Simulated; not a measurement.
Input for the program:
Input:
```yaml
crystal:
  periodic: [false, false, false]
  atoms:
    - {symbol: C, position_ang: [-0.51390156, 0.07626767, 0.02223563]}
    - {symbol: O, position_ang: [0.76449148, -0.11345749, -0.03307821]}
    - {symbol: H, position_ang: [-1.00021609, -0.07494676, 1.06091615]}
    - {symbol: H, position_ang: [-0.87862308, 1.13345583, -0.27366344]}
    - {symbol: H, position_ang: [-1.15368332, -0.60845513, -0.65604075]}
basis:
  gaussian:
    orbitals: cc-pVQZ
hamiltonian:
  xc: hf
total_charge: -1
```

Question: What does this run give for the number of basis functions, total energy?

Answer: 
```json
{
  "number_of_basis_functions": "200",
  "total_energy": "-114.4562 Eh"
}
```

A gas-phase anion may not be bound at this level; its values then depend on the basis.
